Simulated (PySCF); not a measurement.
## Dipole moment and polarisability of `C#C[C@@]1(F)CC[C@H](F)C1`

Compound: C7H8F2.
Structure used (GFN2-xTB), in Å, numbered top down from 1:
```xyz
17
C7H8F2 angstrom
C      2.6783    0.5685   -1.1003
C      1.8203    0.2406   -0.3336
C      0.7920   -0.1611    0.6127
F      1.4043   -0.5448    1.7994
C     -0.2097    0.9737    0.8701
C     -1.2072    0.8197   -0.2730
C     -1.3782   -0.6946   -0.4174
F     -2.4156   -1.1198    0.3919
C     -0.0628   -1.3208    0.0602
H      3.4232    0.8573   -1.7805
H      0.2701    1.9504    0.8931
H     -0.6942    0.7894    1.8303
H     -2.1609    1.3017   -0.0656
H     -0.7939    1.2264   -1.1965
H     -1.6589   -1.0006   -1.4305
H     -0.2661   -2.0238    0.8693
H      0.4523   -1.8503   -0.7396
```

Level: PBE0/def2-SVPD (PySCF), static field, nuclei fixed, core orbitals frozen in the response. The polarisability tensor in these axes (au):

```
x   87.40  4.62 -8.50
y    4.62 71.28 -2.61
z   -8.50 -2.61 73.88
```

Diagonalise the tensor; give its mean and Δα, where Δα² is half the sum of the squared differences of the eigenvalues.

Principal values 69.53, 70.23 and 92.81 au; mean 77.52 au = 11.49 Å³ = 12.78 × 10⁻⁴⁰ C²·m²/J; Δα = 22.93 au (30 % of the mean).

What is the dipole moment, and where does it point?

(0.21, 1.16, -2.37) D, 2.64 D in size, pointing from the negative to the positive side. Measured along this direction, the outermost atoms are F4 and H16 at the negative end and H10 at the positive end.

Estimate the molar refractivity from the static electronic polarisability.

Lorentz–Lorenz: R = (4π/3)N_A α = 2.5225 cm³/(mol·Å³) × 11.49 Å³ = 29.0 cm³/mol, in the limit of long wavelengths.

Sum over states: ᾱ = Σ f/ω², ω in Eh. What share falls to these 8 lowest TDDFT singlets (eV, f)? 6.26, 0.0001; 6.89, 0.0045; 7.25, 0.0005; 7.66, 0.0473; 8.01, 0.0397; 8.17, 0.0000; 8.42, 0.0047; 8.51, 0.0068.

They add up to 1.26 au, 1.6 % of the 77.52 au; the largest single term is 0.60 au, from the state at 7.66 eV. Terms in order: 0.00, 0.07, 0.01, 0.60, 0.46, 0.00, 0.05, 0.07 au. Higher excitations give the rest. The strengths listed sum to 0.104.

Directions of the eigenvectors, and the extent of the frame along each?

Largest value along (0.87, 0.24, -0.43), where the nuclei span 6.49 Å; middle along (-0.43, 0.78, -0.46), 3.83 Å; least along (0.22, 0.58, 0.78), 3.96 Å. 

One conformer (not necessarily the lowest) at the GFN2-xTB geometry, without solvent, vibrations or thermal averaging.

The TDDFT PBE0/def2-SVPD run behind this (17 atoms in its input) took 76 s (wall time) on one thread of Arm Neoverse V1, with a peak memory of 0.98 GiB. The host was shared with other jobs.
